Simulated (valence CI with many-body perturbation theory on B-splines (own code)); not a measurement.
# E1 line list for Mt77+

Level of theory: relativistic CI+MBPT: four valence electrons over a frozen Dirac-Fock core [Ar] 3d10, a basis of 11 s, 11 p, 10 d, 8 f, 5 g, 2 h functions for each j, with the one-electron correlation potential Σ1, the two-electron term Σ2, the three-electron term Σ3, Breit, model QED; selected CI, second order for the rest, scaled by the run's own slope (own B-spline code, finite nucleus).

No measured spectrum was set against this ion. As an estimate, large intervals hold to a few tenths of a per cent, small ones and those within an open d or f shell to about a per cent. Among the levels kept, up to 590 cm⁻¹ of a level comes from second order outside the variational space, and about a tenth of that is noise between levels of different J, which matters for small intervals.

Lines 201 to 250 of 564 in falling wavelength, among levels below 2746.8 eV, chosen from the strongest by gf and those to the six lowest levels. Wavelengths and rates use the calculated energies. Electric multipoles are in the length gauge, E1 and E2 with the static RPA response of the core. Weak lines are less certain than strong ones. Lines between different terms over intervals too small for the method are left out, as are lines whose strength nearly cancels. Where a level lies close to another of its J and parity, the split of strength between their lines is uncertain. The highest levels of a list are the least certain.

Levels are named by their leading jj configuration (3d3/2^4 stands for four electrons in 3d with j = 3/2), which in mixed levels can hold well under half, so a name can repeat and another be missing. Letters in brackets count levels of one name in rising energy.

| λ vac (Å) | Upper | Lower | A (s⁻¹) | S (a.u.) |
| --- | --- | --- | --- | --- |
| 27.98 | (4s 4p1/2 4p3/2 4d5/2) J=3 [b] | (4s 4p1/2 4p3/2^2) J=3 | 1.20e+12 | 9.05e-02 |
| 27.95 | (4s 4p1/2 4p3/2 4d5/2) J=2 [a] | (4s 4p1/2 4p3/2^2) J=2 [a] | 1.27e+12 | 6.87e-02 |
| 27.95 | (4s 4p1/2 4p3/2 4d5/2) J=1 [c] | (4s 4p1/2 4p3/2^2) J=1 [b] | 4.07e+11 | 1.32e-02 |
| 27.94 | (4s 4p1/2 4p3/2 4f5/2) J=2 [d] | (4s 4p1/2 4p3/2 4d3/2) J=1 [d] | 1.74e+12 | 9.35e-02 |
| 27.92 | (4s 4p1/2 4p3/2 4f5/2) J=1 [c] | (4s 4p1/2 4p3/2 4d3/2) J=0 [b] | 1.17e+12 | 3.77e-02 |
| 27.92 | (4s 4p1/2 4p3/2 4d5/2) J=0 | (4s 4p1/2 4p3/2^2) J=1 [b] | 1.84e+12 | 1.98e-02 |
| 27.92 | (4p1/2^2 4p3/2 4d5/2) J=1 | (4p1/2^2 4p3/2^2) J=0 | 1.63e+12 | 5.24e-02 |
| 27.90 | (4s 4p1/2 4d5/2^2) J=1 [b] | (4s 4p1/2 4p3/2 4d5/2) J=0 | 4.06e+11 | 1.30e-02 |
| 27.90 | (4s 4p1/2 4d5/2^2) J=2 [b] | (4s 4p1/2 4p3/2 4d5/2) J=1 [b] | 5.70e+11 | 3.05e-02 |
| 27.89 | (4s^2 4d3/2 4d5/2) J=2 | (4s^2 4p3/2 4d3/2) J=2 | 1.09e+12 | 5.84e-02 |
| 27.88 | (4s 4p1/2 4d3/2 4d5/2) J=1 [b] | (4s 4p1/2 4p3/2 4d3/2) J=2 [b] | 5.20e+11 | 1.67e-02 |
| 27.87 | (4s 4p1/2 4d5/2^2) J=1 [b] | (4s 4p1/2 4p3/2 4d5/2) J=1 [c] | 9.03e+11 | 2.89e-02 |
| 27.86 | (4s^2 4d3/2 4f5/2) J=2 | (4s^2 4d3/2^2) J=2 | 7.65e+11 | 4.08e-02 |
| 27.85 | (4s^2 4p1/2 4d5/2) J=3 | (4s^2 4p1/2 4p3/2) J=2 | 1.78e+12 | 1.33e-01 |
| 27.81 | (4s 4p1/2 4d5/2^2) J=4 [b] | (4s 4p1/2 4p3/2 4d5/2) J=4 [c] | 8.09e+11 | 7.73e-02 |
| 27.81 | (4s 4p1/2 4p3/2 4d5/2) J=2 [c] | (4s 4p1/2 4p3/2^2) J=1 [b] | 3.51e+11 | 1.86e-02 |
| 27.80 | (4s 4p1/2 4d3/2 4d5/2) J=2 [a] | (4s 4p1/2 4p3/2 4d3/2) J=2 [a] | 9.18e+11 | 4.87e-02 |
| 27.74 | (4s 4p1/2 4d5/2^2) J=3 [a] | (4s 4p1/2 4p3/2 4d5/2) J=2 [b] | 4.72e+11 | 3.48e-02 |
| 27.73 | (4s 4p1/2 4d3/2 4d5/2) J=2 [a] | (4s 4p1/2 4p3/2 4d3/2) J=1 [a] | 5.15e+11 | 2.71e-02 |
| 27.72 | (4s 4p1/2^2 4d5/2) J=3 | (4s 4p1/2^2 4p3/2) J=2 | 1.70e+12 | 1.25e-01 |
| 27.71 | (4s 4p1/2 4p3/2 4d5/2) J=4 [b] | (4s 4p1/2 4p3/2^2) J=3 | 1.03e+12 | 9.77e-02 |
| 27.70 | (4s 4p1/2 4p3/2 4d5/2) J=1 [c] | (4s 4p1/2 4p3/2^2) J=1 [a] | 1.69e+12 | 5.31e-02 |
| 27.68 | (4s 4p1/2 4p3/2 4f5/2) J=1 [b] | (4s 4p1/2 4p3/2 4d3/2) J=1 [c] | 7.19e+11 | 2.26e-02 |
| 27.68 | (4s 4p1/2 4d5/2^2) J=2 [a] | (4s 4p1/2 4p3/2 4d5/2) J=3 [a] | 4.38e+11 | 2.29e-02 |
| 27.64 | (4s 4p1/2 4d3/2 4d5/2) J=3 [c] | (4s 4p1/2 4p3/2 4d3/2) J=2 [c] | 2.30e+11 | 1.67e-02 |
| 27.64 | (4s 4p1/2 4p3/2 4f7/2) J=3 [a] | (4s 4p1/2 4p3/2 4d3/2) J=2 [d] | 2.35e+11 | 1.72e-02 |
| 27.63 | (4s^2 4d5/2^2) J=0 | (4s^2 4p3/2 4d5/2) J=1 | 4.26e+12 | 4.43e-02 |
| 27.63 | (4s 4p1/2 4p3/2 4d5/2) J=2 [c] | (4s 4p1/2 4p3/2^2) J=2 [b] | 3.73e+11 | 1.94e-02 |
| 27.62 | (4s 4p1/2 4d3/2 4d5/2) J=2 [c] | (4s 4p1/2 4p3/2 4d3/2) J=1 [c] | 8.60e+11 | 4.47e-02 |
| 27.62 | (4s 4p1/2 4d5/2^2) J=3 [a] | (4s 4p1/2 4p3/2 4d5/2) J=4 [b] | 1.97e+11 | 1.43e-02 |
| 27.61 | (4s 4p1/2 4p3/2 4f5/2) J=1 [b] | (4s 4p1/2 4p3/2 4d3/2) J=2 [c] | 4.74e+11 | 1.48e-02 |
| 27.60 | (4s^2 4d3/2 4d5/2) J=1 | (4s^2 4p3/2 4d3/2) J=1 | 1.28e+12 | 3.97e-02 |
| 27.60 | (4s^2 4p3/2 4d5/2) J=1 | (4s^2 4p3/2^2) J=0 | 2.08e+12 | 6.47e-02 |
| 27.59 | (4s^2 4d3/2 4d5/2) J=1 | (4s^2 4p3/2 4d3/2) J=0 | 6.11e+11 | 1.90e-02 |
| 27.58 | (4s 4p1/2 4p3/2 4d5/2) J=2 [b] | (4s 4p1/2 4p3/2^2) J=3 | 3.71e+11 | 1.92e-02 |
| 27.58 | (4s^2 4p1/2 4d5/2) J=2 | (4s^2 4p1/2 4p3/2) J=1 | 1.90e+12 | 9.86e-02 |
| 27.56 | (4s 4p1/2 4p3/2 4d5/2) J=2 [c] | (4s 4p1/2 4p3/2^2) J=1 [a] | 1.18e+12 | 6.11e-02 |
| 27.55 | (4s^2 4d3/2 4f5/2) J=1 | (4s^2 4d3/2^2) J=0 | 1.20e+12 | 3.71e-02 |
| 27.53 | (4s 4p1/2 4p3/2 4f5/2) J=3 [c] | (4s 4p1/2 4p3/2 4d3/2) J=2 [c] | 1.39e+12 | 1.00e-01 |
| 27.52 | (4s 4p1/2 4d3/2 4d5/2) J=1 [a] | (4s 4p1/2 4p3/2 4d3/2) J=0 [a] | 8.14e+11 | 2.51e-02 |
| 27.52 | (4s 4p1/2 4p3/2 4d5/2) J=3 [d] | (4s 4p1/2 4p3/2^2) J=2 [b] | 2.91e+12 | 2.09e-01 |
| 27.52 | (4s 4p1/2 4p3/2 4d5/2) J=2 [d] | (4s 4p1/2 4p3/2^2) J=1 [b] | 2.18e+12 | 1.12e-01 |
| 27.49 | (4s 4p1/2 4d3/2 4d5/2) J=1 [a] | (4s 4p1/2 4p3/2 4d3/2) J=1 [a] | 1.03e+12 | 3.16e-02 |
| 27.48 | (4p1/2^2 4p3/2 4d5/2) J=3 | (4p1/2^2 4p3/2^2) J=2 | 2.88e+12 | 2.06e-01 |
| 27.44 | (4s 4p1/2 4p3/2 4d5/2) J=1 [b] | (4s 4p1/2 4p3/2^2) J=0 | 1.16e+12 | 3.53e-02 |
| 27.40 | (4s 4p1/2 4d5/2^2) J=3 [b] | (4s 4p1/2 4p3/2 4d5/2) J=3 [c] | 7.01e+11 | 4.99e-02 |
| 27.39 | (4s 4p1/2 4d3/2 4d5/2) J=2 [c] | (4s 4p1/2 4p3/2 4d3/2) J=1 [b] | 9.57e+11 | 4.85e-02 |
| 27.38 | (4s^2 4p3/2 4f5/2) J=1 | (4s^2 4p3/2 4d3/2) J=0 | 1.05e+12 | 3.18e-02 |
| 27.38 | (4s 4p1/2 4p3/2 4d5/2) J=3 [a] | (4s 4p1/2 4p3/2^2) J=2 [a] | 2.17e+12 | 1.54e-01 |
| 27.38 | (4s^2 4p3/2 4f5/2) J=2 | (4s^2 4p3/2 4d3/2) J=1 | 2.00e+12 | 1.01e-01 |

Timing: the calculation behind this took 2.8 min on one thread of AMD EPYC 7R43 (Zen 3). The host was shared, so the time is rough.
